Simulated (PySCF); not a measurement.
Isomers of C9H7N, mass 129.058 u with the commonest isotopes. The calculation used PBE0-D3(BJ)/def2-SVP geometry optimisation, gas phase in PySCF 2.14.0. One conformer each, none proved a minimum here; rigid rotors.

Question: Order these by radius of gyration √(Σ m r²/M), smallest first.
A. `N#CC1=C[C@H]2C=C[C@@H]1C=C2`
B. `C1=CC=C2N=CC=CC2=C1`
C. `N#Cc1ccc2c(c1)CC2`
D. `c12-c(ccc1)cnccc2`
E. `[CH2:1]=[CH:2][c:3]1[cH:4][cH:5][cH:6][cH:7][c:8]1[C:9]#[N:10]` with C1–C2–C3–C4 11°
F. `[CH:1]#[C:2][C:3]#[C:4][CH2:5][n:6]1[cH:7][cH:8][cH:9][cH:10]1` with C4–C5–N6–C7 86°
G. `[N:1]#[C:2]/[CH:3]=[CH:4]/[c:5]1[cH:6][cH:7][cH:8][cH:9][cH:10]1` with C3–C4–C5–C6 0°

Answer: A (2.043 Å), B (2.078 Å), D (2.101 Å), E (2.246 Å), C (2.325 Å), G (2.688 Å), F (2.730 Å).

Question: Order these by dipole moment, largest first.
A. `c1ccc2ncccc2c1`
B. `[CH2:1]=[CH:2][c:3]1[cH:4][cH:5][cH:6][cH:7][c:8]1[C:9]#[N:10]` with C1–C2–C3–C4 11°
C. `c1ccc2cnccc2c1`
D. `C1[C@H]2C=C[C@@H](C=1)C(C#N)=C2`
E. `[N:1]#[C:2]/[CH:3]=[CH:4]/[c:5]1[cH:6][cH:7][cH:8][cH:9][cH:10]1` with C3–C4–C5–C6 0°
F. `[CH:1]#[C:2][C:3]#[C:4][CH2:5][n:6]1[cH:7][cH:8][cH:9][cH:10]1` with C4–C5–N6–C7 86°

Answer: E (5.21 D), D (4.55 D), B (4.33 D), C (2.50 D), A (2.00 D), F (1.63 D).

Question: Order these by rotational constant B, smallest first.
A. `[CH:1]#[C:2][C:3]#[C:4][CH2:5][n:6]1[cH:7][cH:8][cH:9][cH:10]1` with C4–C5–N6–C7 86°
B. `c12CCc1ccc(C#N)c2`
C. `c1ccc2ncccc2c1`
D. `N#CC1=C[C@H]2C=C[C@@H]1C=C2`
E. `[N:1]#[C:2]/[CH:3]=[CH:4]/[c:5]1[cH:6][cH:7][cH:8][cH:9][cH:10]1` with C3–C4–C5–C6 0°
F. `[CH2:1]=[CH:2][c:3]1[cH:4][cH:5][cH:6][cH:7][c:8]1[C:9]#[N:10]` with C1–C2–C3–C4 11°
G. `c1c2ccccc2ccn1`

Answer: A (575.9 MHz), E (606.3 MHz), B (887.1 MHz), D (1129 MHz), G (1240 MHz), C (1273 MHz), F (1465 MHz).

```tsv
SMILES	point group	Ia (u·Å²)	Ib (u·Å²)	Ic (u·Å²)	κ	μa (D)	μb (D)	μc (D)
N#C/C=C/c1ccccc1	Cs	98.80	833.48	932.28	-0.97	5.18	0.53	0.00
C#CC#CCn1cccc1	Cs	141.04	877.48	905.60	-0.99	0.93	1.34	0.03
C=Cc1ccccc1C#N	–	306.83	344.88	650.86	0.58	3.43	2.65	0.01
N#CC1=C[C@H]2C=C[C@@H]1C=C2	Cs	179.08	447.79	450.78	-0.99	4.53	0.40	0.00
c1ccc2ncccc2c1	Cs	160.14	397.02	557.16	-0.67	0.21	1.99	0.00
c1cncc2cccc-2c1	Cs	173.21	396.32	569.53	-0.62	0.66	1.62	0.00
N#Cc1ccc2c(c1)CC2	Cs	131.13	569.68	694.37	-0.90	5.16	0.65	0.00
c1ccc2cnccc2c1	Cs	157.66	407.44	565.10	-0.70	2.33	0.89	0.00
```

Timing: 8 timed runs behind this (PBE0-D3(BJ)/def2-SVP geometry optimisation; inputs of 17 atoms) took 43 to 89 s of wall time each (median 61 s), on one thread of AMD EPYC 9R45 or Arm Neoverse V2 (where recorded). Some hosts were shared with other jobs, which can slow a run.
